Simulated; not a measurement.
Reactions of `C#CCCCCCCC`.

Isolated molecules relaxed with PBE0-D4/def2-TZVP; ΔE leaves out vibrations. CCSD(T)/CBS adds triple-zeta CCSD(T) − MP2 to the extrapolated MP2 energy (def2 sets, frozen cores). This one scheme is used for every species. Each species was taken in one conformer, which may not be the lowest.

(1) Order these by ΔE at CCSD(T)/CBS, lowest first. (Estimate.)
A. `C#CCCCCCCC` + `CC` → `C#CCCCCC` + `CCCC`
B. `C#CCCCCCCC` + H₂S → `CCCCS` + `C#CCCC`
C. `C#CCCCCCCC` + `COC(=O)O` → `C#CCOC(=O)OC` + `CCCCCC`
D. `C#CCCCCCCC` + H₂O → `CCCCCCCO` + `C#C`

Largest T1 diagnostic: 0.014, for `C#CCOC(=O)OC`.

Results:

(1) A (-2.3 kJ/mol), B (+6.6 kJ/mol), C (+57.8 kJ/mol), D (+71.9 kJ/mol).

Wall-clock times of runs on species here: PBE0-D4/def2-TZVP vibrational analysis (8 runs), 0.8 s to 4.7 min each. They ran on 2 to 4 threads of AMD EPYC 9R14 or Arm Neoverse V1 (where recorded). Some shared hosts; development build.
